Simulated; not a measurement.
Pa35+, configuration [Kr] 4d10 4f10. Calculated with a radial shooting solver on a logarithmic mesh with Libxc functionals: non-relativistic Kohn-Sham, XLYP, spin-polarised, spherical densities, point nucleus; open shells are filled with parallel spins first (spin-orbit coupling, left out, can overturn this in heavy ions); relativity is left out, which matters for an element this heavy.

Normalised radial functions P(r) = r R(r), r in bohr:

r	4d down	4f up	4f down
0.001452	0.0001	0.0000	0.0000
0.001637	0.0001	0.0000	0.0000
0.001845	0.0001	0.0000	0.0000
0.002081	0.0002	0.0000	0.0000
0.002365	0.0003	0.0000	0.0000
0.002666	0.0004	0.0000	0.0000
0.003006	0.0006	0.0000	0.0000
0.003389	0.0009	0.0000	0.0000
0.003821	0.0012	0.0000	0.0000
0.004309	0.0017	0.0000	0.0000
0.004858	0.0024	0.0000	0.0000
0.005477	0.0034	0.0000	0.0000
0.006225	0.0049	0.0001	0.0001
0.007019	0.0069	0.0001	0.0001
0.007914	0.0096	0.0001	0.0001
0.008923	0.0134	0.0002	0.0002
0.01006	0.0186	0.0003	0.0003
0.01134	0.0256	0.0005	0.0005
0.01279	0.0352	0.0008	0.0008
0.01442	0.0480	0.0013	0.0013
0.01639	0.0665	0.0020	0.0020
0.01848	0.0895	0.0031	0.0031
0.02083	0.1196	0.0048	0.0048
0.02349	0.1585	0.0073	0.0073
0.02649	0.2079	0.0111	0.0111
0.02986	0.2696	0.0168	0.0168
0.03367	0.3451	0.0250	0.0250
0.03796	0.4356	0.0371	0.0370
0.04315	0.5483	0.0557	0.0556
0.04865	0.6670	0.0805	0.0805
0.05485	0.7940	0.1151	0.1150
0.06185	0.9215	0.1623	0.1621
0.06973	1.0382	0.2253	0.2251
0.07862	1.1286	0.3077	0.3074
0.08864	1.1743	0.4128	0.4123
0.09995	1.1551	0.5428	0.5421
0.1136	1.0416	0.7097	0.7087
0.1281	0.8334	0.8905	0.8890
0.1444	0.5230	1.0887	1.0867
0.1628	0.1212	1.2941	1.2914
0.1836	-0.3444	1.4921	1.4886
0.207	-0.8301	1.6646	1.6603
0.2334	-1.2815	1.7919	1.7871
0.2631	-1.6425	1.8559	1.8515
0.2991	-1.8754	1.8397	1.8366
0.3372	-1.9244	1.7405	1.7393
0.3802	-1.8131	1.5670	1.5678
0.4286	-1.5729	1.3360	1.3389
0.4833	-1.2546	1.0725	1.0768
0.5449	-0.9158	0.8045	0.8096
0.6144	-0.6076	0.5591	0.5641
0.6927	-0.3630	0.3563	0.3607
0.7873	-0.1845	0.1980	0.2012
0.8877	-0.0857	0.1018	0.1039
1.001	-0.0345	0.0463	0.0475
1.128	-0.0118	0.0182	0.0188

4d down: eigenvalue -1778.1 eV, 1 radial node at r = 0.168 bohr, <r> = 0.350 bohr, 90 % of the charge inside 0.512 bohr. 4f up: eigenvalue -1472.8 eV, 0 radial nodes, <r> = 0.327 bohr, 90 % of the charge inside 0.495 bohr. 4f down: eigenvalue -1464.4 eV, 0 radial nodes, <r> = 0.328 bohr, 90 % of the charge inside 0.496 bohr.

Time and hardware: the calculation behind this took 0.16 s (wall time) on one thread (processor not recorded).
